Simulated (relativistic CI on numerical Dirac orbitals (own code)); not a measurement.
Ts CIX: computed level list

These numbers are calculated, not measured: Dirac-Coulomb-Breit CI, KLI orbitals optimised for each configuration, a model potential for QED, unscaled Slater integrals (own radial code, finite nucleus).

Configuration list (outside the closed core 1s2): 2s2 2p5, 2s 2p6, 2s2 2p4 3s, 2s2 2p4 3p, 2s2 2p4 3d, 2p6 3s, 2s 2p5 3s, 2s2 2p4 4s, 2p6 3p, 2s2 2p3 3s2, 2s2 2p4 4p, 2p6 3d, 2s2 2p4 4d, 2s 2p5 3p, 2s2 2p4 4f, 2s2 2p3 3s 3p. Levels of other configurations are missing.

The lowest level is 2s2 2p5 2P°_3/2, with 100 % of that term; Hund's rules for 2s2 2p5 give 2P° with J = 3/2, in agreement.

| No. | Configuration | Term | J | E (Ry) | % | Lifetime (s) | jj configuration (%) |
| --- | --- | --- | --- | --- | --- | --- | --- |
| 1 | 2s2 2p5 | 2P° | 3/2 | 0.00 | 100 |  | 2p3/2^3 (100) |
| 2 | 2s2 2p5 | 2P° | 1/2 | 1047.86 | 100 | 4.53e-14 | 2p1/2 2p3/2^4 (100) |
| 3 | 2s 2p6 | 2S | 1/2 | 1110.08 | 100 | 2.98e-16 | 2s (100) |
| 4 | 2p4(3P) 3s | 4P | 5/2 | 1446.35 | 67 | 2.20e-15 | 2p3/2^2 3s (100) |
| 5 | 2p4(3P) 3s | 2P | 3/2 | 1448.11 | 56 | 3.68e-16 | 2p3/2^2 3s (100) |
| 6 | 2p4(1S) 3s | 2S | 1/2 | 1456.47 | 66 | 7.36e-16 | 2p3/2^2 3s (100) |
| 7 | 2p4(3P) 3p | 2D° | 5/2 | 1464.53 | 37 | 4.54e-14 | 2p3/2^2 3p1/2 (100) |
| 8 | 2p4(3P) 3p | 4P° | 3/2 | 1464.89 | 30 | 7.35e-14 | 2p3/2^2 3p1/2 (100) |
| 9 | 2p4(1S) 3p | 2P° | 1/2 | 1474.12 | 74 | 5.22e-14 | 2p3/2^2 3p1/2 (100) |
| 10 | 2p4(3P) 3p | 4D° | 7/2 | 1765.40 | 67 | 3.74e-15 | 2p3/2^2 3p3/2 (100) |
| 11 | 2p4(3P) 3p | 2D° | 5/2 | 1765.56 | 52 | 3.75e-15 | 2p3/2^2 3p3/2 (100) |
| 12 | 2p4(1D) 3p | 2P° | 1/2 | 1765.76 | 52 | 3.76e-15 | 2p3/2^2 3p3/2 (100) |
| 13 | 2p4(3P) 3p | 2P° | 3/2 | 1772.99 | 50 | 3.33e-15 | 2p3/2^2 3p3/2 (100) |
| 14 | 2p4(1S) 3p | 2P° | 3/2 | 1777.01 | 72 | 3.71e-15 | 2p3/2^2 3p3/2 (100) |
| 15 | 2p4(3P) 3d | 2F | 7/2 | 1784.03 | 39 | 5.05e-15 | 2p3/2^2 3d3/2 (100) |
| 16 | 2p4(1D) 3d | 2F | 5/2 | 1784.55 | 30 | 7.35e-16 | 2p3/2^2 3d3/2 (100) |
| 17 | 2p4(3P) 3d | 4D | 3/2 | 1784.89 | 31 | 2.26e-15 | 2p3/2^2 3d3/2 (100) |
| 18 | 2p4(3P) 3d | 4P | 1/2 | 1785.31 | 54 | 3.10e-16 | 2p3/2^2 3d3/2 (100) |
| 19 | 2p4(1S) 3d | 2D | 3/2 | 1794.17 | 70 | 1.40e-15 | 2p3/2^2 3d3/2 (100) |
| 20 | 2p4(3P) 3d | 4F | 9/2 | 1836.91 | 67 | 2.96e-13 | 2p3/2^2 3d5/2 (100) |
| 21 | 2p4(1D) 3d | 2F | 7/2 | 1837.07 | 50 | 1.14e-13 | 2p3/2^2 3d5/2 (100) |
| 22 | 2p4(3P) 3d | 2P | 1/2 | 1839.10 | 66 | 2.02e-16 | 2p3/2^2 3d5/2 (100) |
| 23 | 2p4(3P) 3d | 2D | 5/2 | 1841.92 | 54 | 8.00e-17 | 2p3/2^2 3d5/2 (100) |
| 24 | 2p4(3P) 3d | 2P | 3/2 | 1842.03 | 47 | 7.50e-17 | 2p3/2^2 3d5/2 (100) |
| 25 | 2p4(1S) 3d | 2D | 5/2 | 1848.26 | 70 | 1.75e-16 | 2p3/2^2 3d5/2 (100) |
| 26 | 2p4(3P) 4s | 4P | 5/2 | 2265.96 | 67 | 9.88e-16 | 2p3/2^2 4s (100) |
| 27 | 2p4(3P) 4s | 2P | 3/2 | 2266.53 | 56 | 5.58e-16 | 2p3/2^2 4s (100) |
| 28 | 2p4(3P) 4p | 2D° | 5/2 | 2273.01 | 37 | 9.26e-16 | 2p3/2^2 4p1/2 (100) |
| 29 | 2p4(3P) 4p | 4P° | 3/2 | 2273.17 | 30 | 9.20e-16 | 2p3/2^2 4p1/2 (100) |
| 30 | 2p4(1S) 4s | 2S | 1/2 | 2275.73 | 66 | 7.56e-16 | 2p3/2^2 4s (100) |
| 31 | 2p4(1S) 4p | 2P° | 1/2 | 2282.62 | 74 | 9.23e-16 | 2p3/2^2 4p1/2 (100) |
| 32 | 2p4(3P) 4p | 4D° | 7/2 | 2395.50 | 67 | 4.45e-15 | 2p3/2^2 4p3/2 (100) |
| 33 | 2p4(3P) 4p | 2D° | 5/2 | 2395.56 | 52 | 4.30e-15 | 2p3/2^2 4p3/2 (100) |
| 34 | 2p4(1D) 4p | 2P° | 1/2 | 2395.64 | 52 | 4.14e-15 | 2p3/2^2 4p3/2 (100) |
| 35 | 2p4(3P) 4p | 2P° | 3/2 | 2398.15 | 53 | 4.42e-15 | 2p3/2^2 4p3/2 (100) |
| 36 | 2p4(3P) 4d | 2F | 7/2 | 2402.50 | 39 | 1.40e-15 | 2p3/2^2 4d3/2 (100) |
| 37 | 2p4(1D) 4d | 2F | 5/2 | 2402.70 | 30 | 9.07e-16 | 2p3/2^2 4d3/2 (100) |
| 38 | 2p4(3P) 4d | 4D | 3/2 | 2402.88 | 29 | 1.29e-15 | 2p3/2^2 4d3/2 (100) |
| 39 | 2p4(3P) 4d | 4P | 1/2 | 2402.96 | 54 | 6.01e-16 | 2p3/2^2 4d3/2 (100) |
| 40 | 2p4(1S) 4p | 2P° | 3/2 | 2405.62 | 69 | 4.38e-15 | 2p3/2^2 4p3/2 (100) |
| 41 | 2p4(1S) 4d | 2D | 3/2 | 2412.25 | 72 | 1.12e-15 | 2p3/2^2 4d3/2 (100) |
| 42 | 2p4(3P) 4d | 4F | 9/2 | 2425.37 | 67 | 1.03e-15 | 2p3/2^2 4d5/2 (100) |
| 43 | 2p4(1D) 4d | 2F | 7/2 | 2425.43 | 50 | 1.02e-15 | 2p3/2^2 4d5/2 (100) |
| 44 | 2p4(3P) 4d | 2P | 1/2 | 2426.18 | 66 | 3.80e-16 | 2p3/2^2 4d5/2 (100) |
| 45 | 2p4(3P) 4d | 2D | 5/2 | 2427.25 | 54 | 1.82e-16 | 2p3/2^2 4d5/2 (100) |

Energies count from the lowest computed level; ° marks odd parity; lifetimes are radiative, by E1, M1, E2, M2 decay to levels of this space only. Percentages are summed over parent terms; the parents shown are those of the largest component, closed shells are left out there. Filled j subshells are mostly left out of the jj labels.

The mean weight of the leading LS term, summed over parents, in these 45 levels is 57 %, and that of the leading jj configuration (from the same eigenvectors) 100 %, so jj coupling describes them better and the LS labels are nominal.

At this charge energies of transitions that change n are usually good to better than 1 %, and those within a shell (Δn = 0) to a few per cent.

LS names give the leading component of a level, which can be under half, so a name can repeat, a term be missing and a line seem to break the LS rules.

Run time: the calculation behind this took 0.71 s of wall time on one thread (processor not recorded).
